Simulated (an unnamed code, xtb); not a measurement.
## CH4F3GeN: which of two isomers lies lower

Structure I is `N[CH2][Ge]([F])([F])[F]`, a singlet and structure II is `FC[NH][GeH]([F])[F]`, a singlet. Both are isolated molecules in the gas phase, relaxed with PBE0-D4/def2-SVP; the shapes shown needn't be the lowest conformers.

I (Å):

```yaml
atoms:
  - { symbol: C, position_ang: [2.3022, 2.3163, 0.9302] }
  - { symbol: F, position_ang: [0.3439, 3.9470, 2.5560] }
  - { symbol: F, position_ang: [-0.0848, 1.2348, 2.7095] }
  - { symbol: F, position_ang: [-0.6634, 2.6162, 0.4030] }
  - { symbol: Ge, position_ang: [0.5017, 2.4756, 1.6681] }
  - { symbol: N, position_ang: [2.6668, 3.4304, 0.0961] }
  - { symbol: H, position_ang: [2.0550, 3.5252, -0.7106] }
  - { symbol: H, position_ang: [2.6556, 4.3119, 0.6031] }
  - { symbol: H, position_ang: [2.3516, 1.3721, 0.3663] }
  - { symbol: H, position_ang: [3.0019, 2.2129, 1.7739] }
```

II (Å):

```json
{"atom": "C", "x (Å)": "1.4427", "y (Å)": "0.0448", "z (Å)": "1.7079"}
{"atom": "F", "x (Å)": "2.4245", "y (Å)": "-0.5767", "z (Å)": "0.9684"}
{"atom": "F", "x (Å)": "-0.2572", "y (Å)": "-0.7992", "z (Å)": "-1.4258"}
{"atom": "F", "x (Å)": "-1.3984", "y (Å)": "-1.1630", "z (Å)": "1.0166"}
{"atom": "Ge", "x (Å)": "-0.7837", "y (Å)": "0.0682", "z (Å)": "-0.0257"}
{"atom": "N", "x (Å)": "0.5608", "y (Å)": "0.8199", "z (Å)": "0.9147"}
{"atom": "H", "x (Å)": "0.8667", "y (Å)": "-0.7364", "z (Å)": "2.2281"}
{"atom": "H", "x (Å)": "1.9472", "y (Å)": "0.6885", "z (Å)": "2.4476"}
{"atom": "H", "x (Å)": "0.9680", "y (Å)": "1.6703", "z (Å)": "0.5372"}
{"atom": "H", "x (Å)": "-1.8708", "y (Å)": "1.0426", "z (Å)": "-0.4583"}
```

Which of the two would you expect CCSD(T)/def2-SVP + ΔMP2/def2-TZVPP electronic energies to favour?

Structure I; the calculation gives E(II) − E(I) = +21.1 kcal/mol.

Level by level:

| level | geometry | E(II) − E(I) (kcal/mol) | departure from the last row (kcal/mol) | job, with rough time for the two |
| --- | --- | --- | --- | --- |
| PBE0-D4/def2-SVP | PBE0-D4/def2-SVP | +17.9 | −3.2 | optimisation, 65 s |
| HF/def2-SVP | PBE0-D4/def2-SVP | +14.1 | −7.0 | part of the CCSD(T) run |
| MP2/def2-SVP | PBE0-D4/def2-SVP | +19.4 | −1.7 | part of the CCSD(T) run |
| CCSD(T)/def2-SVP | PBE0-D4/def2-SVP | +17.7 | −3.4 | single point |
| CCSD(T)/def2-SVP + ΔMP2/def2-TZVPP | PBE0-D4/def2-SVP | +21.1 |  | single point, 85 s |

As drawn, II has 1 C–F, 1 Ge–N, 1 Ge–H in place of 1 C–Ge, 1 F–Ge, 1 N–H.

The levels shown agree on the order. The largest departure from CCSD(T)/def2-SVP + ΔMP2/def2-TZVPP is that of HF/def2-SVP, 7.0 kcal/mol. Levels run at GFN2-xTB geometries aren't shown. The last row adds to CCSD(T) the change of the MP2 difference between the two basis sets, here +3.4 kcal/mol, a large step that makes the value less sure.

With thermal terms from frequencies at re-optimised GFN2-xTB minima (ideal gas, soft modes damped towards free rotors, one conformer each, 298.15 K, 1 atm): on the last row, ΔE + ΔZPE = +20.3, ΔH = +19.5, ΔG = +21.2 kcal/mol.

The correlated steps freeze 14 core orbitals; the filled d shell of Ge is correlated, in a basis made for valence electrons. Codes used: unnamed code, xtb 6.7.1; the last row on 2 threads of Arm Neoverse V2 on a shared host.
